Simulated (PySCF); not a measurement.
All of these have the formula C7H9N. Level of theory: TDDFT PBE0/def2-SVPD, vertical, gas phase, core orbitals frozen in the response in PySCF. Geometries: GFN2-xTB; one conformer of each isolated species. Triplets are in the Tamm–Dancoff approximation.

A. `C=CC(C=C)=CN=C`
B. `N#C[C@@H]1C[C@H]2C[C@@H]1C2`
C. `C#C[C@H]1CC/C1=N/C`
D. `Cc1ccccc1N`

Lowest singlet levels (six at most, fewer where fewer were computed) with oscillator strengths:

1. 259 nm (f 0.002); 202 nm (f 0.008); 195 nm (f 0.003); 189 nm (f 0.022); 189 nm (f 0.007); 182 nm (f 0.008); T1 4.10 eV
2. 252 nm (f 0.047); 228 nm (f 0.012); 219 nm (f 0.108); 203 nm (f 0.000); 200 nm (f 0.001); 187 nm (f 0.157); T1 3.91 eV
3. 161 nm (f 0.001); 154 nm (f 0.005); 153 nm (f 0.009); 147 nm (f 0.005); 146 nm (f 0.045); 144 nm (f 0.019); T1 6.41 eV
4. 307 nm (f 0.034); 289 nm (f 0.596); 249 nm (f 0.040); 228 nm (f 0.152); 212 nm (f 0.019); 203 nm (f 0.004); T1 2.29 eV

Task: Match each spectrum to its molecule.

Result: 1 = C, 2 = D, 3 = B, 4 = A.
- A: S1 at 4.04 eV, HOMO-1→LUMO (90%); Löwdin shares by element: HOMO carbon 58% or more (atoms not listed hold the other 42%); LUMO carbon 48% or more, nitrogen 13% (atoms not listed hold the other 39%); HOMO -6.24 and LUMO -1.77 eV.
- B: S1 at 7.71 eV, HOMO→LUMO (24%), HOMO→LUMO+1 (20%), HOMO-1→LUMO+1 (11%); Löwdin shares by element: HOMO carbon 39% or more, nitrogen 31% (atoms not listed hold the other 30%); LUMO hydrogen 20% or more, carbon 20% or more (atoms not listed hold the other 59%); HOMO -8.92 and LUMO 0.43 eV.
- C: S1 at 4.79 eV, HOMO→LUMO (95%); Löwdin shares by element: HOMO nitrogen 43%, carbon 28% or more (atoms not listed hold the other 28%); LUMO carbon 42% or more, nitrogen 26% (atoms not listed hold the other 32%); HOMO -6.76 and LUMO -0.22 eV.
- D: S1 at 4.91 eV, HOMO→LUMO (86%), HOMO-1→LUMO+1 (13%); Löwdin shares by element: HOMO carbon 43% or more, nitrogen 25% (atoms not listed hold the other 32%); LUMO carbon 70% or more (atoms not listed hold the other 29%); HOMO -5.86 and LUMO 0.08 eV.
C and D have S1 within 0.13 eV of each other; their strongest listed levels stand at 6.55 eV (f 0.022) and 6.63 eV (f 0.157).

Cost: 4 timed runs behind this (TDDFT PBE0/def2-SVPD; inputs of 17 atoms) needed 18 to 50 s of wall time each, on one thread of various AMD EPYC, Arm Neoverse and Intel Xeon processors. The hosts were shared with other jobs, which can slow a run.
